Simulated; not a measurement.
Two isomers of C2H7NSn: A = `C[C](=N)[SnH3]`, B = `C=[N][SnH2][CH3]`.

Calculated with an electronic-structure code (gas phase, PBE0-D4/def2-TZVP geometries, no zero-point term in ΔE). CCSD(T)/CBS adds triple-zeta CCSD(T) − MP2 to the extrapolated MP2 energy (def2 sets, frozen cores). DFT in def2-TZVPP. B3LYP here is the variant with VWN-RPA as its local correlation; programs differ in this. def2 core potentials past Kr. For Sn outer-core shells are correlated without core-valence functions, which leaves a few kJ/mol of doubt a bond. One conformer a species, not always the lowest.

A:

```xyz
11

C    -1.5629    0.1552    0.4496
C    -0.2700    0.5629   -0.1808
N    -0.1825    1.6881   -0.7525
Sn    1.3973   -0.8385   -0.0647
H    -1.9297   -0.7737    0.0018
H    -2.3104    0.9405    0.3221
H    -1.4215   -0.0440    1.5166
H     0.7421    1.8608   -1.1460
H     1.0188   -2.3159   -0.8343
H     1.8220   -1.1617    1.5581
H     2.6969   -0.0736   -0.8700
```

B:

Z-matrix (Å, degrees):
```
Sn
N 1 2.059
C 1 2.131 2 106.3
H 1 1.720 2 107.7 3 121.0
H 1 1.708 2 106.7 3 -119.6
C 2 1.257 1 119.5 3 -122.1
H 3 1.090 1 109.7 2 63.8
H 3 1.090 1 109.2 2 -55.7
H 3 1.090 1 110.5 2 -175.8
H 6 1.104 2 125.7 1 -0.7
H 6 1.100 2 119.7 1 179.3
```

(1) Which isomer does CCSD(T)/CBS put lower? Give the gap. (Estimate.)

(2) Give E(B) − E(A) in kJ/mol with B2PLYP, HF/def2-TZVPP, PBE0-D4, B3LYP-D4, B3LYP, r2SCAN-D4, PBE-D4. (Best estimate.)

Largest T1 diagnostic: 0.014.

## Answers

(1) Computed: B, by 25.6 kJ/mol.

(2) Computed: B2PLYP -22.9, HF/def2-TZVPP -26.4, PBE0-D4 -12.1, B3LYP-D4 -17.9, B3LYP -19.6, r2SCAN-D4 -14.6, PBE-D4 -10.4. None reverses the order clearly.

Wall-clock times of runs on species here (11 atoms): PBE-D4/def2-TZVPP single point (2 runs), 2 s each; PBE0-D4/def2-TZVPP single point (2 runs), 2.1 to 2.4 s each; r2SCAN-D4/def2-TZVPP single point (2 runs), 3.5 to 3.9 s each; B3LYP-D4/def2-TZVPP single point (2 runs), 3.7 to 3.8 s each; PBE0-D4/def2-TZVP relaxation (2 runs), 22 to 75 s each; CCSD(T)/def2-TZVPP single point (2 runs), 2.4 to 2.7 min each. They ran on 4 threads of Arm Neoverse V2. The hosts were shared with other jobs. The program was a development build.
